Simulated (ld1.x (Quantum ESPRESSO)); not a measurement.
## copper TM: all-electron and pseudo phase curves

```
Element                 : copper
Generator               : ld1.x (Quantum ESPRESSO) 7.5
Type                    : norm-conserving Troullier–Martins (Kleinman–Bylander form)
Functional              : PBE
Relativity              : scalar-relativistic
Frozen core             : [Ar]
Valence charge          : 11
Reference configuration : 3d10 4s1 4p0
Partial waves           : 4s (bound): rc 2.45 bohr; 4p (bound, empty): rc 3.20 bohr; 3d (bound): rc 1.15 bohr
Local potential         : all-electron potential smoothed inside 1.75 bohr (lloc = -1)
Core correction         : none
```

The phase is arctan(r·u′/u) with u = r·R(r), unwrapped; energies in Ry, scanned from -2 to 5 Ry. A pole is an energy at which the radial function vanishes at the test radius. The pseudo phase is shifted by a multiple of π to meet the all-electron one at the reference energy, and phase errors are pseudo minus all-electron; the curves can meet again beyond the range given. Levels narrower than the energy grid can be missing from the lists of poles.

**Question.** For each channel, where are the poles, and over which energies does the pseudopotential scatter like the atom?

**Answer.**

```tsv
channel	radius (bohr)	reference energy (Ry)	poles, all-electron	poles, pseudo	unbroken range about the reference energy with phases within 0.05 rad	phase error 1 Ry above the reference energy (rad)
s	3.50	-0.34	0.13, 3.92	0.13, 1.81, 4.53	below 0.9	-0.019
p	3.50	-0.05	0.83, 4.73	0.81, 3.53	below 1.6	-0.009
d	3.50	-0.37	-0.34, 2.13	-0.34, 2.19	below 3.3	+0.019
```

Phases in the s channel:

```csv
E (Ry),all-electron,pseudo
-2.00,1.341,1.341
-1.52,1.290,1.290
-1.04,1.174,1.173
-0.56,0.491,0.489
-0.08,-1.427,-1.429
0.40,-1.673,-1.681
0.88,-1.825,-1.872
1.36,-2.131,-3.139
1.84,-3.517,-4.744
2.32,-4.372,-5.449
2.80,-4.562,-7.417
3.28,-4.646,-7.686
3.76,-4.698,-7.777
4.24,-4.739,-7.829
4.72,-4.780,-7.869
```

Run time: the run behind this took 1.9 s (wall time) on one thread (processor not recorded).
